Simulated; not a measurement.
Born–Oppenheimer molecular dynamics of CH$_{7}$BO$_{4}$Si (14 atoms, charge 0, multiplicity 1). It starts from a relaxed structure.

Theory: RKS B3LYP-D4/STO-3G.

| Quantity | Value |
| --- | --- |
| ensemble | NVT, Nosé–Hoover chain |
| time step | 0.5 fs |
| steps asked | 240 |
| set temperature | 700 K |
| thermostat | time constant 1 fs, chain length 1 |
| seed | 966900 |

First frame:

```xyz
14
Properties=species:S:1:pos:R:3
B -0.310 -1.909 -0.762
C 0.157 -0.752 0.204
O 0.203 -0.865 1.593
O -1.435 -0.865 -0.314
Si 0.748 1.004 -0.262
O -0.430 1.994 -0.990
O 0.845 1.509 1.413
H -0.482 -2.981 -0.326
H -0.072 -1.798 -1.904
H 0.431 0.154 1.863
H -1.869 -1.300 0.509
H 2.072 1.099 -0.849
H 0.068 2.533 -1.700
H 0.062 2.147 1.553
```

Task: How far do the bonds stretch over the last three quarters of this one trajectory? (Pairs bonded in most of those frames.)

Result: 
```tsv
bond	mean (Å)	spread (Å)	shortest	longest
B1–C2	1.595	0.034	1.55	1.66
B1–O4	1.602	0.057	1.53	1.73
B1–H8	1.176	0.027	1.13	1.23
B1–H9	1.176	0.023	1.14	1.22
C2–O3	1.402	0.031	1.29	1.45
C2–O4	1.721	0.104	1.60	1.97
C2–Si5	1.907	0.063	1.78	2.01
O3–H10	1.086	0.058	0.98	1.20
O4–H11	1.031	0.013	1.01	1.05
Si5–O6	1.714	0.062	1.61	1.82
Si5–O7	1.757	0.042	1.69	1.84
Si5–H12	1.463	0.051	1.38	1.55
O6–H13	1.026	0.021	0.99	1.06
O7–H14	1.025	0.024	0.98	1.07
```

Mean temperature of the second half: 700 K. The conserved energy stayed within 0.47 meV per atom of its start (net change 0.33 meV per atom), so the integration is sound. A run of 0.12 ps of so small a system gives no equilibrium averages. Limits of this set-up: minimal basis.

The run took 9.2 min on 1 thread of AMD EPYC 7B13 (Zen 3), with other jobs on the host, peak memory 0.13 GiB.
